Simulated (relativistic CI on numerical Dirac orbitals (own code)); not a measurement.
## Calculated levels, Ac VII

Computed by Dirac-Coulomb-Breit CI, KLI orbitals optimised for each configuration, QED by a radiative potential, unscaled Slater integrals (own radial code, finite nucleus).

CI space (outside the closed core [Xe] 4f14 5d10): 6s²6p³, 6s6p⁴, 6s²6p²6d, 6s²6p²5f, 6p⁵, 6s²6p²6f, 6s6p³6d, 6s²6p²7s, 6s²6p5f6d, 6s²6p²6g, 6s²6p²7p, 6s6p³5f, 6s6p³6f, 6s²6p5f², 6s²5f²6d, 6s²5f³, 6s²5f²6f, 6s6p5f²6d, 6s²5f²7s. Double excitations out of closed p, d and f shells are left out; levels of such configurations are missing from the list, as are those of other unlisted configurations, and high levels can miss mixing partners.

The lowest level is 6s²6p³ ²P°3/2, with 40 % of that term; Hund's rules for 6s²6p³ give ⁴S° with J = 3/2, of which the calculation keeps J, while another term leads.

```tsv
No.	Configuration	Term	J	E (eV)	%	Next component (%)	Landé g
1	6s²6p³	²P°	3/2	0.0000	40	36 ⁴S°	1.446
2	6s²6p³	⁴S°	3/2	6.8565	49	47 ²D°	1.405
3	6s²6p³	²D°	5/2	8.0065	96	2 6s²6p²5f ²D°	1.199
4	6s²6p³	²P°	1/2	9.9628	97	1 6s²6p²5f ²P°	0.665
5	6s²6p³	²P°	3/2	16.9029	56	26 ²D°	1.283
6	6s²6p²5f	⁴G°	5/2	17.7487	40	30 ²F°	0.826
7	6s²6p²5f	²F°	7/2	18.6116	25	21 ⁴D°	1.151
8	6s²6p²6d	⁴F	3/2	22.4163	37	29 ²D	0.816
9	6s6p⁴	⁴P	5/2	22.6621	54	14 6s²6p²6d ⁴P	1.467
10	6s²6p²5f	²G°	7/2	24.2784	49	47 ⁴G°	0.947
11	6s²6p²5f	⁴G°	5/2	24.4697	42	37 ²D°	0.934
12	6s²6p²5f	⁴G°	9/2	25.0386	72	17 ⁴F°	1.179
13	6s²6p²5f	⁴D°	7/2	25.0901	51	29 ²G°	1.192
14	6s²6p²5f	⁴F°	3/2	25.1030	68	16 ⁴D°	0.591
15	6s²6p²6d	⁴F	5/2	25.4274	26	21 ⁴D	1.229
16	6s²6p²5f	²G°	9/2	25.4459	52	33 ⁴F°	1.164
17	6s²6p²5f	²D°	5/2	25.5454	36	35 ⁴D°	1.194
18	6s²6p²5f	²F°	5/2	26.2324	47	21 ⁴D°	1.041
19	6s²6p²5f	⁴G°	11/2	26.2800	52	47 ²H°	1.185
20	6s²6p²5f	²F°	7/2	26.2826	55	34 ⁴F°	1.151
21	6s6p⁴	⁴P	1/2	26.5331	44	34 ²S	2.307
22	6s²6p²5f	⁴D°	3/2	26.7133	47	28 ²D°	1.068
23	6s6p⁴	⁴P	3/2	26.7535	32	21 ²D	1.189
24	6s²6p²5f	⁴D°	1/2	26.9935	59	39 ²P°	0.269
25	6s²6p²5f	²G°	9/2	27.3302	52	42 ²H°	1.033
26	6s²6p²5f	²F°	7/2	27.3968	45	44 ²G°	1.038
27	6s²6p²5f	²D°	3/2	27.8314	66	24 ²P°	0.911
28	6s²6p²5f	²F°	5/2	27.9261	60	26 ²D°	0.961
29	6s²6p²6d	²F	5/2	29.6458	48	41 ⁴F	0.968
30	6s²6p²6d	⁴D	1/2	29.6543	36	21 6s²6p²7s ⁴P	1.123
31	6s²6p²6d	⁴D	3/2	29.7655	32	23 ⁴F	0.948
32	6s6p⁴	⁴P	3/2	29.9612	33	31 6s²6p²6d ²P	1.423
33	6s²6p²6d	⁴D	1/2	30.0040	38	28 6s²6p²7s ⁴P	1.166
34	6s²6p²6d	⁴F	7/2	30.4442	67	21 ²G	1.166
35	6s²6p²6d	⁴D	7/2	30.8106	45	41 ²F	1.253
36	6s²6p²6d	²D	5/2	31.0505	29	22 ²F	1.184
37	6s²6p²6d	²G	9/2	31.6778	50	48 ⁴F	1.219
38	6s²6p²6d	⁴P	5/2	32.9644	32	23 ²D	1.332
39	6s²6p²6d	²P	1/2	33.1973	47	13 6s6p⁴ ²P	1.048
40	6s²6p²6d	⁴D	3/2	33.3797	36	21 6s6p⁴ ²D	1.089
41	6s²6p²5f	²F°	5/2	33.5362	39	19 ⁴F°	0.997
42	6s²6p²5f	⁴F°	9/2	33.6004	46	40 ²G°	1.219
43	6s²6p²5f	²F°	7/2	33.6023	30	29 ⁴F°	1.172
44	6s²6p²5f	²D°	3/2	33.8704	62	21 ⁴F°	0.778
45	6s²6p²6d	⁴P	3/2	34.0246	31	28 ²P	1.389
```

Energies count from the lowest computed level; ° marks odd parity.

The mean weight of the leading LS term, summed over parents, in these 45 levels is 48 %, and that of the leading jj configuration (from the same eigenvectors) 77 %, so jj coupling describes them better and the LS labels are nominal.

At this charge configurations can still be misplaced by up to about 7 % of their energy. Levels and lines within the n = 5 or 6 shells can be off by up to 10 % or somewhat more, and those that change n by about 2 %, since core polarisation is missing. Levels that differ in their count of f electrons can be misplaced by several ten thousand cm⁻¹, since the correlation energy of f electrons is missing or only estimated; rates across such gaps can be off by orders of magnitude.

LS names give the leading component of a level, which can be under half, so a name can repeat, a term be missing and a line seem to break the LS rules.

The calculation behind this took 2.5 s on one thread of AMD EPYC 9R45 (Zen 5). The host was shared with other jobs, which can slow a run.
